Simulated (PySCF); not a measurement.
Gas-phase reaction: 4 CH₃SiH₃ + 2 C₂F₅ → 3 (CH₃)₂SiF₂ + 2 CHF₂ + SiH₄

Method: PySCF energies plus ideal-gas RRHO corrections (1 bar). † marks an energy on the PBE0/def2-TZVP geometry and frequencies; other levels use their own. 6-31G* has spherical d functions here. Open shells (unrestricted): C₂F₅ (multiplicity 2), CHF₂ (multiplicity 2); the rest are closed-shell singlets. B3LYP is the form with VWN-RPA correlation. C₂F₅, CHF₂: computed as isolated molecules; such fragments, hydroxides, amides, oligomers or adducts are transient or little studied in the gas. The harmonic model lacks anharmonicity and excited electronic states, which grow with temperature; levels with a mode under 35 cm⁻¹ are left out. Internal rotation in CH₃SiH₃, C₂F₅, (CH₃)₂SiF₂ is treated as a harmonic vibration of one conformer, which makes the entropy rough.

```
level               ΔE electronic, kJ  ΔH°(298 K), kJ  ΔS°(298 K), J/K  ΔG°(1600 K), kJ
------------------  -----------------  --------------  ---------------  ---------------
B3LYP/def2-TZVP†                -1310           -1264               28            -1302
BLYP/def2-TZVP†                 -1285           -1239               28            -1277
HF/6-31G*                       -1233           -1186               28            -1227
HF/def2-TZVP†                   -1324           -1278               28            -1316
M06-2X/def2-TZVP†               -1348           -1302               28            -1340
PBE0/def2-QZVP†                 -1296           -1250               28            -1288
r2SCAN/def2-TZVP†               -1306           -1259               28            -1297
ωB97M-V/def2-TZVP†              -1314           -1268               28            -1306
```
ΔH° is lowest at M06-2X/def2-TZVP† and highest at HF/6-31G*. No reference value is set beside these.
